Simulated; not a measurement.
Cost and result up the ladder for BH2(NMe2) (C2H8BN) (12 atoms). Total charge 0; singlet. Geometry: PBE-D4/def2-SVP.

```xyz
12

B     0.2523    0.6988    1.4110
H     1.2907    0.4688    2.0035
H    -0.6000    1.4443    1.8585
N     0.0306    0.0849    0.1720
C    -1.1745    0.2916   -0.6175
C     0.9832   -0.8215   -0.4521
H    -0.9310    0.7178   -1.6170
H    -1.8558    0.9856   -0.0933
H    -1.7092   -0.6693   -0.7921
H     1.8722   -0.9390    0.1934
H     0.5304   -1.8245   -0.6217
H     1.3111   -0.4376   -1.4445
```

The program on 4 threads of Intel Xeon on a shared host. Times are rough, and most runs start from the orbitals of an earlier one. ωB97M-V/def2-TZVP serves as the yardstick here, not as an exact answer. Differences are given only for rows in sets of like size (and for xTB, whose basis is part of the method), since another set adds its own error. Binding counts from free atoms at the same level (B doublet, H doublet, N quartet, C triplet; other spins of the atoms weren't run), without zero-point energy or a counterpoise term.

B3LYP takes the VWN-RPA correlation. Correlated methods freeze 4 core orbitals.

Correlated methods converge slowly with the basis.

```json
{"level": "HF/STO-3G", "functions": "28", "wall time": "0.57 s", "binding energy per atom (eV)": "3.67", "difference from ωB97M-V/def2-TZVP (eV)": "–"}
{"level": "HF/6-31G", "functions": "52", "wall time": "1.3 s", "binding energy per atom (eV)": "2.78", "difference from ωB97M-V/def2-TZVP (eV)": "–"}
{"level": "B3LYP-D4/6-31G", "functions": "52", "wall time": "2 s", "binding energy per atom (eV)": "3.85", "difference from ωB97M-V/def2-TZVP (eV)": "–"}
{"level": "PBE-D4/def2-SVP", "functions": "96", "wall time": "2.3 s", "binding energy per atom (eV)": "4.00", "difference from ωB97M-V/def2-TZVP (eV)": "–"}
{"level": "MP2/def2-TZVP", "functions": "172", "wall time": "3 s", "binding energy per atom (eV)": "3.78", "difference from ωB97M-V/def2-TZVP (eV)": "-0.13"}
{"level": "PBE0-D4/def2-SVP", "functions": "96", "wall time": "3.1 s", "binding energy per atom (eV)": "3.95", "difference from ωB97M-V/def2-TZVP (eV)": "–"}
{"level": "PBE-D4/def2-TZVP", "functions": "172", "wall time": "3.4 s", "binding energy per atom (eV)": "3.96", "difference from ωB97M-V/def2-TZVP (eV)": "0.06"}
{"level": "BHLYP-D4/def2-TZVP", "functions": "172", "wall time": "3.9 s", "binding energy per atom (eV)": "3.82", "difference from ωB97M-V/def2-TZVP (eV)": "-0.09"}
{"level": "CAM-B3LYP-D4/def2-TZVP", "functions": "172", "wall time": "4.4 s", "binding energy per atom (eV)": "3.93", "difference from ωB97M-V/def2-TZVP (eV)": "0.02"}
{"level": "PBE0-D4/def2-TZVP", "functions": "172", "wall time": "4.8 s", "binding energy per atom (eV)": "3.91", "difference from ωB97M-V/def2-TZVP (eV)": "0.00"}
{"level": "r2SCAN-D4/def2-TZVP (with forces)", "functions": "172", "wall time": "5.5 s", "binding energy per atom (eV)": "3.89", "difference from ωB97M-V/def2-TZVP (eV)": "-0.01"}
{"level": "ωB97X-V/def2-TZVP", "functions": "172", "wall time": "9 s", "binding energy per atom (eV)": "3.90", "difference from ωB97M-V/def2-TZVP (eV)": "0.00"}
{"level": "ωB97M-V/def2-TZVP", "functions": "172", "wall time": "9.5 s", "binding energy per atom (eV)": "3.90", "difference from ωB97M-V/def2-TZVP (eV)": "0.00"}
{"level": "CCSD(T)/def2-TZVPP", "functions": "236", "wall time": "4.6 min", "binding energy per atom (eV)": "3.80", "difference from ωB97M-V/def2-TZVP (eV)": "-0.10"}
```
